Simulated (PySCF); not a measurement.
C₄H₆FNO.
Atom-mapped SMILES: `[CH3:1][O:2][C@@:3]([CH3:4])([F:5])[C:6]#[N:7]` (hydrogens: H8, H9, H10 on C1; H11, H12, H13 on C4)

Computed geometry: GFN2-xTB, gas phase.

Problem. List the bond lengths, angles and torsions at this level.

Solution. 
```csv
bond,length (Å)
C1–O2,1.421
O2–C3,1.375
C3–C4,1.525
C3–F5,1.402
C3–C6,1.471
C6≡N7,1.142
"C1–H8, C1–H9, C1–H10",1.091
"C4–H11, C4–H12, C4–H13",1.087
```

Bonds in one row agree within 0.01 Å and their mean is given. A selection of angles:
```csv
angle,degrees
O2–C1–H8,111.2
O2–C1–H10,105.4
H8–C1–H9,109.5
C1–O2–C3,115.8
O2–C3–C4,109.3
O2–C3–F5,109.3
O2–C3–C6,113.2
C4–C3–F5,108.4
C4–C3–C6,109.9
F5–C3–C6,106.4
C3–C4–H11,109.4
C3–C4–H12,108.3
H11–C4–H12,109.5
C3–C6–N7,178.4
```

Dihedral angles: C1–O2–C3–C4 179° (antiperiplanar).

The C–O distances run from 1.375 Å (O2–C3, drawn single) to 1.421 Å (C1–O2, drawn single), a spread of 0.046 Å. O2 (ether oxygen) is bent (angle 115.8°). Of the pairs four or more bonds apart, C6···H8 is among the closest relative to their van der Waals radii: 2.57 Å, 89 % of the sum of Bondi's values. The C–C distances run from 1.471 Å (C3–C6, drawn single) to 1.525 Å (C3–C4, drawn single), a spread of 0.054 Å.

Point group: C1 (no symmetry element, even within 0.4 Å). No GFN2-xTB frequencies stand behind this structure, so it isn't proved a minimum. One conformer, not necessarily the lowest.

Time and hardware: the B3LYP/pcJ-1 indirect spin-spin coupling run behind this (13 atoms in its input) needed 92 s of wall time on one thread (processor not recorded).
